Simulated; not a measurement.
Coulomb parameter of the 6d shell of neutral bohrium in the model configuration [Rn] 5f14 6d6 7s1, as a second difference U = [E(n + 0.5) + E(n - 0.5) - 2 E(n)] / (0.5)^2 with all orbitals relaxed. "Bare": the charge of the atom changes with n. "Screened": the 7s shell takes up the change at fixed total charge, which measures U(6d,6d) + U(7s,7s) - 2 U(6d,7s). All-electron calculation, scalar-relativistic Kohn-Sham, r2SCAN, spin-unpolarised, spherical densities, finite nucleus; meta-GGA in the generalised Kohn-Sham scheme; Fermi nuclear charge, rms radius 5.97 fm (estimated from 0.836 A^(1/3) + 0.57 fm). Program: a radial shooting solver on a logarithmic mesh with Libxc functionals. Estimate both.

Answer. U(bare) = 7.329 eV, U(screened by 7s) = 0.121 eV, against the Slater integral F0(6d,6d) = 11.004 eV with frozen orbitals. The step up makes a negative ion, whose loosely bound charge lowers the bare value.

Timing: 5 timed runs behind this needed 0.16 to 0.18 s of wall time each (median 0.16 s), on one thread (processor not recorded).
